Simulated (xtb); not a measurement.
The xtb input:
```
$ xtb mol.xyz --gfn 0 --chrg 1 --uhf 0 --json

# file mol.xyz
4

S      1.58430704    -0.26785357     0.12175310
C      0.08573192    -0.03360156     0.03376535
S     -1.49657898     0.30561906    -0.18982270
H     -1.91804046    -0.40263843     0.88652151
```

Problem. What partial charges in atom order does xtb with GFN0-xTB give?

Solution. S1 0.36, C2 0.08, S3 0.33, H4 0.23

Problem. Give the total energy at the level GFN0-xTB.

Solution. -7.322897 Ha

Problem. Predict the HOMO-LUMO gap from GFN0-xTB.

Solution. 2.60 eV
